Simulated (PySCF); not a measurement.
**Two-component Hartree-Fock for Bk⁸³⁺ (berkelium, charge +83)**

Start: [Ne] 3s2 3p2; 3p1/2 filled at m_j = -1/2, +1/2. Calculated with PySCF 2.14 in an even-tempered Gaussian basis (17 s from 36 bohr⁻², ratio 2.4; 15 p from 46 bohr⁻², ratio 2.4; 4 d from 150 bohr⁻², ratio 2.6; 4 f from 230 bohr⁻², ratio 2.6): generalised Hartree-Fock with the X2C-1e Hamiltonian and a Gaussian nucleus; one run each with spin-orbit coupling (SO) switched off, then screened by Boettger's factors.

| spinor shell | electrons | ε, spin-free (eV) | ε, screened SO (eV) | weight of nominal j (screened SO) | rms radius, screened SO (bohr) |
| --- | --- | --- | --- | --- | --- |
| 1s1/2 | 2 | -140737.0 | -140589.9 | 1.000 | 0.0140 |
| 2s1/2 | 2 | -33371.4 | -33314.1 | 1.000 | 0.0563 |
| 2p1/2 | 2 | -28732.9 | -32532.4 | 1.000 | 0.0469 |
| 2p3/2 | 4 | -28732.9 | -27404.7 | 1.000 | 0.0567 |
| 3s1/2 | 2 | -13398.9 | -13378.1 | 1.000 | 0.137 |
| 3p1/2 | 2 | -12111.6 | -13111.5 | 1.000 | 0.128 |

```csv
quantity,spin-free,screened SO
E (hartree),-22395.24787,-22565.19097
M_J,0,0
⟨J²⟩,2.000,0.000
⟨L²⟩,2.000,1.393
⟨S²⟩,2.000,1.393
```

Breit and QED terms are absent; they matter most for the inner s and p1/2 levels.

Densities and radii are taken from the X2C orbitals without a picture-change correction, which distorts them close to the nucleus.

Without spin-orbit coupling the j labels of p, d and f shells carry no meaning; the spin-free column gives the mean over the occupied spinors of each nl shell.

Time and hardware: of two timed runs behind this, the shorter took 3.2 s of wall time and the longer 5.3 s, on one thread of AMD EPYC 9R45. The hosts were shared with other jobs. Work shared with other runs, such as the integrals, isn't counted.
